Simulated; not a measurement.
The mean radii <r> (bohr) of the occupied orbitals of an atom or ion are listed with their occupations. All-electron calculation, Dirac Kohn-Sham, PBE, spin-unpolarised, spherical densities, finite nucleus; Fermi nuclear charge, rms radius of each element as measured or else 0.836 A^(1/3) + 0.57 fm. Program: a radial shooting solver on a logarithmic mesh with Libxc functionals.

orbital  occ.      <r>
1s1/2       2  0.01302
2s1/2       2  0.05380
2p1/2       2  0.04333
2p3/2       4  0.05398
3s1/2       2   0.1402
3p1/2       2   0.1314
3p3/2       4   0.1505
3d3/2       4   0.1295
3d5/2       6   0.1351
4s1/2       2   0.3039
4p1/2       2   0.3015
4p3/2       4   0.3387
4d3/2       4   0.3341
4d5/2       6   0.3451
4f5/2       6   0.3313
4f7/2       8   0.3367
5s1/2       2   0.6271
5p1/2       2   0.6495
5p3/2       4   0.7292
5d3/2       4   0.8092
5d5/2       6   0.8372
6s1/2       2    1.390
6p1/2       2    1.557
6p3/2       4    1.817
5f5/2       3    1.322
7s1/2       1    3.728
5f7/2       4    1.377

Name the element and its charge. Open shells, if any, are shared by 2j + 1.

Answer. Z = 95, americium, charge +1: Am+ in [Rn] 5f7 7s1. The 1s radius gives Z: for a bare nucleus <r> = (2 gamma + 1)/(2Z) with gamma = sqrt(1 - (Z/c)^2), 0.01285 bohr for Z = 95, and screening makes it slightly larger (0.01302 here). The occupations add up to 94, and the charge is Z minus that.

Time and hardware: the calculation behind this needed 0.22 s on one thread (processor not recorded).
